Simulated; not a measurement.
Reaction (hydrogenolysis of a C–B bond): `B[CH]([AlH2])BN` + H₂ → `B[CH2][AlH2]` + `BN`

Computed with an electronic-structure code on PBE0-D4/def2-TZVP structures; ΔE is electronic, products minus reactants. CCSD(T)/CBS is the MP2 limit (def2-TZVPP, def2-QZVPP) plus CCSD(T) − MP2 in def2-TZVPP, frozen cores. This one scheme is used for every species. Functionals use def2-TZVPP. Each species was taken in one conformer, which may not be the lowest.

`B[CH]([AlH2])BN`:

Z-matrix (Å, degrees):
```
Al
C 1 2.019
B 1 2.623 2 34.9
B 1 2.291 2 41.2 3 113.9
H 1 1.586 2 114.9 3 -164.3
H 1 1.579 2 123.6 3 9.6
H 2 1.088 1 120.2 3 127.9
H 3 1.203 1 87.3 2 134.3
H 3 1.199 1 133.8 2 -98.2
N 4 1.386 1 152.0 2 119.5
H 4 1.251 1 62.2 2 -151.5
H 10 1.006 4 122.3 1 -105.4
H 10 1.005 4 123.6 1 76.0
```

H₂:

Cartesian coordinates in Å:
```
H -0.132 -0.346 -0.048
H 0.132 0.346 0.048
```

`B[CH2][AlH2]`:

```xyz
9

B     1.303   -0.490   -0.127
C     0.058    0.025   -0.807
Al   -1.170    0.405    0.703
H     2.155    0.268    0.249
H     1.420   -1.655    0.137
H    -0.523   -0.698   -1.388
H     0.128    1.006   -1.289
H    -1.198    1.858    1.333
H    -2.174   -0.720    1.189
```

`BN`:

Cartesian coordinates in Å:
```
B 0.042 0.064 -0.678
N -0.043 -0.066 0.698
H 0.852 -0.585 -1.274
H -0.697 0.823 -1.236
H -0.699 0.448 1.261
H 0.546 -0.684 1.230
```

```csv
level,ΔE (kJ/mol),difference from CCSD(T)/CBS
r2SCAN-D4,27.9,12.4
PBE0-D4,23.9,8.4
ωB97M-V,16.5,1.0
B2PLYP,3.1,-12.4
PBE0,16.3,0.8
HF/def2-TZVPP,-32.9,-48.4
CCSD/def2-TZVPP,4.7,-10.8
MP2/def2-QZVPP,21.9,6.4
MP2/CBS(def2),22.8,7.3
CCSD/CBS(def2),7.0,-8.5
CCSD(T)/CBS,15.5,0
```

Largest T1 diagnostic among the species: 0.013.

The D4 term adds +13.8 kJ/mol with B3LYP and +7.6 kJ/mol with PBE0; it sums over pairs of atoms, weighted by their polarisabilities, and B3LYP, whose exchange is more repulsive, gets the larger term. In def2-TZVPP, CCSD(T) changes the Hartree–Fock value by +46.1 kJ/mol (the triples alone add +8.5 kJ/mol) and MP2 changes it by +53.4 kJ/mol. From PBE to PBE0 (25 % exact exchange), in def2-TZVPP and without D4, ΔE moves by −4.4 kJ/mol.

B3LYP here is the variant with VWN-RPA as its local correlation; programs differ in this.

CCSD(T)/CBS has its own doubt, a few kJ/mol and more with outer-core shells, so smaller differences from it don't rank the levels.

Wall times of runs on species here (2 to 13 atoms): PBE0-D4/def2-TZVPP single point (4 runs), 0.05 to 5.5 s each on 2 to 4 threads; r2SCAN-D4/def2-TZVPP single point (4 runs), 0.2 to 8 s each on 2 to 4 threads; wB97M-V/def2-TZVPP single point (4 runs), 0.15 to 18 s each on 2 to 4 threads; CCSD(T)/def2-QZVPP single point (2 runs), 0.15 to 18 s each on 2 threads; CCSD(T)/def2-TZVPP single point (4 runs), 0.1 s to 3.6 min each on 2 to 4 threads; MP2/def2-QZVPP single point (2 runs), 12 to 40 s each on 2 to 4 threads. They ran on AMD EPYC 7R43 or Arm Neoverse V2 (where recorded). Some hosts were shared with other jobs. The program was a development build.
